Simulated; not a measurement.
**One elementary step**

Start structure (CH₈AlNS, singlet), relaxed at PBE0-D4/def2-TZVP:

```
12
angstrom
Al -0.7700 -1.2511 0.3612
S 1.0716 -1.7621 1.5272
H -0.7757 -1.7061 -1.1699
H -2.1008 -1.2736 1.2425
H -0.4708 1.1535 1.0739
N -0.5619 0.7684 0.1376
C 0.5862 1.1781 -0.6871
H 1.8116 -2.0359 0.4407
H -1.4257 1.1435 -0.2444
H 0.6617 2.2634 -0.7760
H 0.4806 0.7364 -1.6775
H 1.4932 0.7855 -0.2281
```

The step: AlH₃S ([AlH2][SH]) + CH₅N ([CH3][NH2]) → CH₆AlN ([CH3][NH][AlH2]) + H₂S (still joined by a long Al–S bond); bonds formed: S2–H5; dative contacts that become bonds: Al1–N6; bonds broken: H5–N6; bonds weakened to dative contacts: Al1–S2. Computed with an electronic-structure code (basis: def2-TZVPP and def2-QZVPP); correlated methods freeze the cores. Extrapolation: Hartree–Fock as exp(−7.88 √X), correlation as X^−2.97. Energies below are by CCSD(T) at an estimated basis limit (MP2 extrapolated from triple and quadruple zeta, plus CCSD(T) − MP2 in triple zeta).

Problem. What are the electronic barrier and the energy of the step, from the start structure to the end structure? (Judge from chemistry; the value comes from the calculation.)

Solution. By the calculation: Barrier 1.513 eV; step energy 1.319 eV (uphill); reverse barrier, their difference, 0.193 eV. Barrier and step energy count from the start structure, the reverse barrier from the end structure.

The saddle point: One imaginary mode of 272i cm⁻¹.
```csv
pair,start (Å),saddle (Å),end (Å)
Al1–N6,2.04,1.84,1.79
S2–H5,3.33,1.43,1.34
Al1–S2,2.24,2.56,2.64
H5–N6,1.02,1.80,3.44
```

Zero-point energy (harmonic, PBE0-D4): ZPE is 2.485 eV at the start and 2.303 eV at the saddle, so the barrier goes from 1.513 to 1.331 eV.

The T1 diagnostic stays at or below 0.012.

Labels in which every atom is bracketed show which atoms are joined, not bond orders.

For scale, one of the runs: CCSD(T)/def2-TZVPP, 258 basis functions, launched by `dft run in.yaml --threads 4 --pin off --events-out ev --progress --plain --max-ram 9574MiB`. The run took 120 s on 4 CPU threads of an Arm Neoverse V1 (shared host), with 5.6 GiB of host memory at its peak.
